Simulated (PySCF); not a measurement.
## [Cu(NH3)3]+: computed shieldings and shifts

[Cu(NH3)3]+, [CuH9N3]+, point group C1.

Bonds: Cu1-N2 2.038 Å, Cu1-N6 2.076 Å, Cu1-N10 2.040 Å. N2 carries H3, H4, H5; N6 carries H7, H8, H9; N10 carries H11, H12, H13.

Total charge +1.

GIAO calculations in PySCF on the PBE0-D3(BJ)/def2-SVP structure: isolated species, non-relativistic, equivalent atoms averaged; basis pcSseg-1 (pcSseg-2 on Cu).

Q: Give the isotropic shieldings (ppm) with B3LYP, PBE, PBE0.

A: 
```tsv
atoms	environment	B3LYP	PBE	PBE0
Cu1	Cu bonded to 3 N	931	715	989
N2/N6/N10	nitrogen bonded to Cu, 3 H	256.8	255.1	261.0
H3/H4/H5/H7/H8/H9/H11/H12/H13	hydrogen on a nitrogen bonded to Cu	29.59	29.36	29.53
HOMO–LUMO gap (eV)	–	5.46	3.29	6.12
```

Q: And the chemical shifts, against references computed in the same way?

A: 
| atoms | nucleus, reference | B3LYP | PBE | PBE0 |
| --- | --- | --- | --- | --- |
| N2/N6/N10 | $^{15}$N, NH3 | 6.7 | 10.0 | 4.6 |
| H3/H4/H5/H7/H8/H9/H11/H12/H13 | $^{1}$H, TMS | 1.79 | 1.84 | 1.74 |

Q: Which part of the shielding of Cu1 depends on the functional?

A: Diamagnetic: B3LYP 2412, PBE 2412, PBE0 2412 ppm; paramagnetic: B3LYP -1481, PBE -1697, PBE0 -1423 ppm. The diamagnetic part, set mainly by inner electrons, hardly moves; the paramagnetic part goes with low-lying magnetically allowed excitations and carries the spread.

Q: What couplings does PBE/pcJ-1 (pcSseg-1 on Cu) (spin–dipole term only in couplings to heteroatoms) give?

A: $^{1}J$(N2,H3) = -61.6, $^{2}J$(H3,H4) = -11.0, $^{2}J$(N2,N6) = 2.6 Hz (averaged over equivalent pairs; isotopes $^{15}$N, $^{1}$H).

Experimental scales use liquid or dissolved standards, which lie at an offset from isolated NH3 (liquid NH3: subtract about 20 ppm).

Wall time of the runs with 13 atoms in the input: B3LYP/pcSseg-1 Cu:pcSseg-2 NMR shielding, 12 s; PBE/pcSseg-1 Cu:pcSseg-2 NMR shielding, 21 s; PBE0/pcSseg-1 Cu:pcSseg-2 NMR shielding, 21 s; PBE/pcJ-1 Cu:pcSseg-1 indirect spin-spin coupling, 26 s. They ran on one thread of Arm Neoverse V2. The times give a sense of scale, and aren't a controlled comparison. The hosts were shared, so the times are rough.
